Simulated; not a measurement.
Reactions of CH$_{4}$BrInO (`C[O][InH][Br]`).

Calculated with an electronic-structure code (gas phase, PBE0-D4/def2-TZVP geometries, no zero-point term in ΔE). CCSD(T)/CBS adds triple-zeta CCSD(T) − MP2 to the extrapolated MP2 energy (def2 sets, frozen cores). This one scheme is used for every species, atoms too. DFT in def2-TZVPP. Open shells (•) are unrestricted, without spin–orbit coupling. Spin–orbit coupling would lower the free atoms: a little for C, O; clearly for Br; strongly for In. def2 core potentials past Kr. For Br, Ga, In outer-core shells are correlated without core-valence functions, so the limit isn't a true one: a few kJ/mol of doubt a bond, and 10 to 20 or more in all where bonds break to atoms. Scalar relativity is left out up to krypton. One conformer a species, not always the lowest.

```csv
reaction,r2SCAN-D4 (kJ/mol),PBE0-D4 (kJ/mol)
`C[O][InH][Br]` → Br• + C• + 4 H• + In• + O•,2509,2484
`C[O][InH][Br]` → `[CH2]` (triplet) + `[OH][InH][Br]`,362,380
`C[O][InH][Br]` + `CC(C)CC(C)C` → `CC(C)CC(C)(C)C` + `[OH][InH][Br]`,-44,-45
`C[O][InH][Br]` + HCl → `C[O][InH][Cl]` + HBr,17,19
`C[O][InH][Br]` + `F[Si](F)(F)B(Cl)Cl` → `C[O][In]([Cl])[Br]` + `F[Si](F)(F)BCl`,-1,-1
`C[O][InH][Br]` → `[Br][InH]`• + `C[O]`•,295,299
`C[O][InH][Br]` + `[NH2][GaH][CH2]F` → `[CH3][Ga]([NH2])[CH2]F` + `[OH][InH][Br]`,-86,-86
`C[O][InH][Br]` + `CNC` → `C[N](C)[InH][Br]` + CH₃OH,19,15
`C[O][InH][Br]` → `[Br][InH2]` + `C=O`,142,140
`C[O][InH][Br]` + H₂ → `[Br][InH2]` + CH₃OH,15,2
```

(1) Give the CCSD(T)/CBS values in the same order. (An estimate is asked.)

Largest T1 diagnostic: 0.019, for `C[O]`•.

Answers

(1) The calculation gave: 2520, 381, -52, 20, -12, 345, -93, 11, 143, 18 kJ/mol.

Wall-clock times of runs on species here (2 to 26 atoms): PBE0-D4/def2-TZVPP single point (21 runs), 0.05 to 8.5 s each on 2 to 6 threads, plus one NVIDIA H100 GPU for 3 of the runs; PBE0-D4/def2-TZVP vibrational analysis (17 runs), 0.15 s to 3.4 min each on 2 to 4 threads, plus one NVIDIA H100 GPU for 2 of the runs. They ran on various AMD EPYC, Arm Neoverse and Intel Xeon processors (where recorded). Some hosts and some GPUs were shared, so the times are rough. The program was a development build.
